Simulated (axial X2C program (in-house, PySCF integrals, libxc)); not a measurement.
# BkH⁺: a free-ion multiplet in an axial field

Computed with an in-house all-electron X2C program for linear molecules (integrals from PySCF): two-component X2C with atomic mean-field Coulomb and Gaunt terms, basis Bk dyall-v3z, H dyall-v3z (cores contracted in-house). Orbitals come from Hartree–Fock averaged over the configuration Bk f9 s0; CI then distributes these electrons over the f, s shells of Bk.

R = 2.027 Å.

Question: Which level do Hund's rules give for f9, how many Ω levels does it split into, and what is its Landé factor?

Answer: S = 5/2, L = 5, J = 15/2 (6H15/2). It gives Ω = 1/2 to 15/2, 8 levels. gJ = 3/2 + [S(S+1) − L(L+1)]/[2J(J+1)] = 1.333, so g∥ = 2gJΩ.

The computed levels compare thus:

| Ω | energy (cm⁻¹) | g∥ computed | 2gJΩ |
| --- | --- | --- | --- |
| 15/2 | 0 | 19.56 | 20.00 |
| 13/2 | 368 | 16.86 | 17.33 |
| 11/2 | 676 | 14.21 | 14.67 |
| 9/2 | 944 | 11.58 | 12.00 |
| 7/2 | 1171 | 8.97 | 9.33 |
| 5/2 | 1348 | 6.39 | 6.67 |
| 3/2 | 1468 | 3.82 | 4.00 |
| 1/2 | 1529 | 1.27 | 1.33 |

The 8 lowest levels are just these Ω; they span 1529 cm⁻¹, the lowest has Ω = 15/2, and the next level lies at 6132 cm⁻¹. Departures of g∥ from 2gJΩ come from intermediate coupling and from mixing with the higher-lying level J − 1 of the term. The computed g∥ is the magnitude of 2⟨Lz + ge Sz⟩.

Dynamic correlation is missing, so gaps between terms are too wide and other configurations may lie lower; the lowest level listed is that of this model, not necessarily the ground state. At most 4 roots were kept for each Ω > 0 (twice that for Ω = 0) within 2.2 eV of the lowest, so higher up levels can be missing between those listed; levels with Ω > 0 are doubly degenerate and listed once, Ω = 0 levels singly. States that fill the shells left empty in the average are placed too high.

Cost: the calculation behind this (2 atoms in its input) took 1.9 s on one thread of Arm Neoverse V2. The host was shared, so the time is rough.
